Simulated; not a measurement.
Born–Oppenheimer molecular dynamics of GaH₃O₂ (6 atoms, charge 0, multiplicity 1). It starts at the highest image of a converged band. Of that band: The profile has 2 maxima (images 2, 7) with wells between them (image 3): this band takes more than one step, which may be the mechanism or a detour left from its start path. A vibrational analysis at the climbing image gives one clearly imaginary mode, 785i cm⁻¹: a first-order saddle point.

All numbers below come from UKS B3LYP/def2-SVP.

* ensemble: NVE (velocity Verlet)
* time step: 0.5 fs
* steps asked: 200
* starting velocities drawn for: 300 K
* seed: 6216

Frames 1 fs apart, positions in Å, forces in eV/Å.

Velocities at 5 fs (Å/ps):

```
Ga 0.18 0.14 -0.01
O -1.06 -1.28 -0.04
O 1.14 -1.38 1.85
H -20.21 20.59 -31.76
H -10.87 -7.02 -1.23
H 17.25 19.21 4.73
```

```xyz
6
Properties=species:S:1:pos:R:3:forces:R:3 time_fs=5 energy_less_start_eV=0.007 T=288
Ga -0.095 1.017 -0.045 0.48 0.46 2.00
O 0.472 -0.946 0.323 0.27 1.06 0.06
O -0.451 0.238 -1.512 0.09 -0.80 -0.53
H -0.008 -0.701 -0.798 -0.54 -0.04 -0.86
H 0.040 2.067 1.150 -0.08 -0.47 -0.74
H -0.005 -1.497 0.952 -0.22 -0.22 0.07
6
Properties=species:S:1:pos:R:3:forces:R:3 time_fs=6 energy_less_start_eV=-0.038 T=377
Ga -0.095 1.017 -0.045 0.58 0.20 2.18
O 0.471 -0.947 0.323 0.61 1.64 -0.39
O -0.450 0.237 -1.511 0.08 -0.97 -0.66
H -0.031 -0.680 -0.834 -0.61 0.14 -1.11
H 0.029 2.058 1.146 -0.07 -0.35 -0.68
H 0.011 -1.479 0.957 -0.58 -0.67 0.66
6
Properties=species:S:1:pos:R:3:forces:R:3 time_fs=7 energy_less_start_eV=-0.126 T=546
Ga -0.094 1.018 -0.044 0.68 -0.21 2.29
O 0.470 -0.947 0.322 0.63 1.86 -0.41
O -0.448 0.235 -1.509 0.00 -1.03 -0.89
H -0.060 -0.658 -0.881 -0.64 0.29 -1.30
H 0.017 2.045 1.135 -0.05 -0.16 -0.54
H 0.021 -1.468 0.969 -0.62 -0.74 0.85
6
Properties=species:S:1:pos:R:3:forces:R:3 time_fs=8 energy_less_start_eV=-0.255 T=793
Ga -0.094 1.018 -0.044 0.79 -0.77 2.31
O 0.470 -0.946 0.322 0.29 1.66 0.11
O -0.447 0.232 -1.509 -0.21 -0.79 -1.32
H -0.094 -0.634 -0.940 -0.55 0.19 -1.29
H 0.004 2.031 1.118 -0.04 0.09 -0.34
H 0.026 -1.463 0.989 -0.29 -0.38 0.53
6
Properties=species:S:1:pos:R:3:forces:R:3 time_fs=9 energy_less_start_eV=-0.359 T=990
Ga -0.093 1.018 -0.043 0.88 -1.46 2.22
O 0.470 -0.944 0.321 -0.19 1.28 0.85
O -0.446 0.229 -1.509 -0.67 0.20 -2.12
H -0.134 -0.608 -1.011 -0.18 -0.58 -0.80
H -0.008 2.018 1.099 -0.02 0.39 -0.09
H 0.028 -1.462 1.014 0.18 0.17 -0.06
6
Properties=species:S:1:pos:R:3:forces:R:3 time_fs=10 energy_less_start_eV=-0.347 T=967
Ga -0.093 1.018 -0.041 0.94 -2.21 1.98
O 0.470 -0.941 0.321 -0.57 1.00 1.43
O -0.445 0.226 -1.510 -1.39 2.26 -3.28
H -0.175 -0.588 -1.090 0.50 -2.34 0.28
H -0.021 2.009 1.078 -0.01 0.69 0.16
H 0.031 -1.459 1.038 0.54 0.60 -0.56
6
Properties=species:S:1:pos:R:3:forces:R:3 time_fs=11 energy_less_start_eV=-0.279 T=845
Ga -0.092 1.017 -0.040 0.95 -2.93 1.61
O 0.469 -0.937 0.322 -0.74 0.93 1.65
O -0.446 0.224 -1.513 -1.92 4.29 -4.03
H -0.212 -0.591 -1.165 1.04 -3.98 1.18
H -0.034 2.006 1.060 0.00 0.93 0.37
H 0.040 -1.451 1.056 0.67 0.76 -0.77
6
Properties=species:S:1:pos:R:3:forces:R:3 time_fs=12 energy_less_start_eV=-0.373 T=1022
Ga -0.091 1.016 -0.038 0.93 -3.51 1.20
O 0.468 -0.933 0.324 -0.67 1.06 1.48
O -0.447 0.225 -1.519 -1.68 3.83 -3.58
H -0.239 -0.630 -1.231 0.84 -3.07 1.01
H -0.047 2.012 1.044 0.00 1.05 0.47
H 0.055 -1.436 1.068 0.58 0.64 -0.60
6
Properties=species:S:1:pos:R:3:forces:R:3 time_fs=13 energy_less_start_eV=-0.512 T=1283
Ga -0.090 1.015 -0.036 0.89 -3.87 0.90
O 0.467 -0.928 0.327 -0.42 1.38 0.98
O -0.449 0.228 -1.527 -1.08 1.37 -2.69
H -0.259 -0.697 -1.286 0.30 -0.19 0.46
H -0.060 2.028 1.033 0.00 1.02 0.44
H 0.075 -1.415 1.074 0.32 0.27 -0.08
6
Properties=species:S:1:pos:R:3:forces:R:3 time_fs=14 energy_less_start_eV=-0.493 T=1251
Ga -0.089 1.013 -0.034 0.84 -4.01 0.74
O 0.465 -0.922 0.330 -0.10 1.80 0.29
O -0.452 0.231 -1.536 -0.69 -0.72 -2.15
H -0.275 -0.766 -1.338 -0.03 2.26 0.24
H -0.073 2.054 1.026 -0.01 0.85 0.27
H 0.098 -1.391 1.080 -0.01 -0.17 0.61
6
Properties=species:S:1:pos:R:3:forces:R:3 time_fs=15 energy_less_start_eV=-0.409 T=1093
Ga -0.088 1.010 -0.031 0.79 -3.98 0.71
O 0.464 -0.916 0.334 0.09 2.10 -0.19
O -0.456 0.235 -1.547 -0.52 -1.76 -1.91
H -0.291 -0.815 -1.386 -0.14 3.55 0.28
H -0.086 2.088 1.022 -0.01 0.57 0.01
H 0.121 -1.369 1.091 -0.21 -0.46 1.11
6
Properties=species:S:1:pos:R:3:forces:R:3 time_fs=16 energy_less_start_eV=-0.418 T=1111
Ga -0.086 1.008 -0.029 0.74 -3.86 0.72
O 0.462 -0.908 0.337 0.02 2.07 -0.11
O -0.459 0.237 -1.559 -0.46 -1.98 -1.76
H -0.309 -0.830 -1.432 -0.14 3.91 0.38
H -0.100 2.127 1.018 -0.01 0.24 -0.27
H 0.143 -1.351 1.113 -0.14 -0.39 1.04
```

Of the whole run (100 fs, mean temperature of the second half 1656 K): The conserved energy stayed within 0.98 meV per atom of its start (net change 0.2 meV per atom), so the integration is sound. The kinetic energy rose, since the run started high on the potential surface and went downhill. A run of 0.1 ps of so small a system gives no equilibrium averages. The orbitals were unrestricted but ended closed-shell.

Run time: 3.6 min on 2 threads of Intel(R) Xeon(R) 6975P-C (Granite Rapids), on a shared host, peak memory 0.26 GiB.
